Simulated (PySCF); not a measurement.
# Po⁺ (polonium, charge +1) across methods

[Xe] 4f14 5d10 6s1 6p3 7s1, high-spin 6S determinant (an excited configuration). Calculation: PySCF 2.14, in aug-cc-pwCVDZ-PP with ECP60MDF; scalar relativity through the core potential.

| method | E (hartree) | mean ε 6s α (eV) | mean ε 6p α (eV) | mean ε 7s α (eV) | Σ⟨r²⟩ (bohr²) | ⟨S²⟩ |
| --- | --- | --- | --- | --- | --- | --- |
| PBE | -236.7965 | -30.211 | -17.483 | -7.082 | 74.67 | 8.752 |
| UHF | -235.83397 | -38.307 | -22.102 | -8.561 | 76.64 | 8.756 |
| LDA | -236.4468 | -30.415 | -17.595 | -7.301 | 74.53 | 8.751 |
| PBE0 | -236.7921 | -32.477 | -18.803 | -7.530 | 74.95 | 8.752 |
| HSE06 | -236.7859 | -31.975 | -18.350 | -7.246 | 75.05 | 8.752 |
| r2SCAN | -236.8942 | -31.308 | -18.138 | -7.067 | 75.45 | 8.755 |
| wB97M-V | -236.7354 | -35.237 | -21.131 | -8.813 | 75.20 | 8.753 |
| r2SCANh | -236.8768 | -32.101 | -18.597 | -7.249 | 75.43 | 8.755 |

Question: Estimate the same row for B3LYP.

Answer: E (hartree) = -236.8454; mean ε 6s α (eV) = -31.833; mean ε 6p α (eV) = -18.373; mean ε 7s α (eV) = -7.410; Σ⟨r²⟩ (bohr²) = 75.04; ⟨S²⟩ = 8.751.

Energies and moments cover only the electrons outside the core potential. Spin-orbit coupling, which splits the p, d and f shells strongly at this Z, is absent. Spin-orbit coupling is strong in this species (close to jj coupling), so the high-spin LS determinant is a model state, not a physical level. The outer electron is Rydberg-like, and this basis confines it to a smaller radius and binds it less than a complete one would.
